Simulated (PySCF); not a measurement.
One of the candidates below gave these computed data.

All candidates are C5H8O2Si.

* Rotational structure: rotational constants A, B, C: 2.555, 1.906, 1.222 GHz [GFN2-xTB]
* NMR, other nuclei: isotropic shieldings of nuclei other than C and H, by class: 186 (1 O), 216 (1 O), 377 (1 Si) ppm [GIAO PBE0/pcSseg-1]
* Triplet: lowest triplet excitation (Tamm–Dancoff): 4.35 eV [TDA wB97X-D/def2-SVPD]
* UV, first state: lowest singlet excitation: 5.92 eV (209 nm, f = 0.015) [TDDFT wB97X-D/def2-SVPD]
* Polarisability: 88.3 au [wB97X-D/def2-SVPD]
* UV, strongest line: among the 8 lowest singlet transitions: S5 at 6.99 eV (177 nm, f = 0.396) [TDDFT wB97X-D/def2-SVPD]
* 13C NMR: chemical shifts (computed TMS as zero) by class: 174.4 (1 C), 158.2 (1 C), 128.7 (1 C), 84.2 (1 C), 77.7 (1 C) ppm [GIAO PBE0/pcSseg-1]

Gas-phase values; electronic properties from PySCF, density fitting. Levels stand in brackets. Isolated species at its GFN2-xTB geometry (one conformer only). NMR values are class means; diastereotopic atoms form classes of their own.

Question: Which candidate is it?
A. `C=C1O[SiH2]C=C[C@H]1O`
B. `CC#CC(=O)CO[SiH3]`
C. `C=C1OCC=C[SiH2]O1`

Answer: C. It is `C=C1OCC=C[SiH2]O1`. Numbering: `[CH2:1]=[C:2]1[O:3][CH2:4][CH:5]=[CH:6][SiH2:7][O:8]1`. Its formula, C5H8O2Si, gives 3 degrees of unsaturation: 1 ring and 2 π bonds in the structure found. 5 carbons fall into 5 classes; from least to most shielded: vinylic carbon bearing oxygen [C2] (174.4 ppm), alkene CH carbon [C5] (158.2 ppm), alkene CH carbon [C6] (128.7 ppm), ring sp3 carbon bound to oxygen [C4] (84.2 ppm), terminal =CH2 carbon [C1] (77.7 ppm). The other shieldings belong to: 186 ppm, silyl ether oxygen [O8]; 216 ppm, cyclic ether oxygen [O3]; 377 ppm, oxygen-bound silicon [Si7]. The optimised geometry has point group C1 and is an asymmetric top.

The others, at the same levels:
- `CC#CC(=O)CO[SiH3]` fails: its computed 13C shifts are 192.7 (1 C), 107.6 (1 C), 83.8 (1 C), 74.8 (1 C), 5.6 (1 C) ppm, rotational constant A is 1.967 GHz (against 2.555 GHz) and smallest rotational constant is 0.691 GHz (against 1.222 GHz).
- `C=C1O[SiH2]C=C[C@H]1O` fails: its computed 13C shifts are 165.1 (1 C), 165.0 (1 C), 129.1 (1 C), 93.5 (1 C), 73.2 (1 C) ppm, rotational constant A is 2.832 GHz (against 2.555 GHz) and smallest rotational constant is 1.102 GHz (against 1.222 GHz).

Each candidate is one conformer, not necessarily the lowest. The conformers computed, where there is a choice (atom-mapped SMILES and torsion angles):
- `[CH3:1][C:2]#[C:3][C:4](=[O:5])[CH2:6][O:7][SiH3:8]`: C3–C4–C6–O7 -8°, C4–C6–O7–Si8 170°
- `[CH2:1]=[C:2]1[O:3][SiH2:4][CH:5]=[CH:6][C@H:7]1[OH:8]`: H–O8–C7–C6 63°

Run times: 6 timed runs behind this (inputs of 16 atoms) took 24 s to 1.9 min of wall time each (median 57 s), on one thread of Arm Neoverse N1 or Intel Xeon 6975P-C. Of these: PBE0/pcSseg-1 NMR shielding (3 runs), 24 to 61 s each; TDDFT wB97X-D/def2-SVPD, 99 s. The times give a sense of scale, and aren't a controlled comparison. The hosts were shared with other jobs.
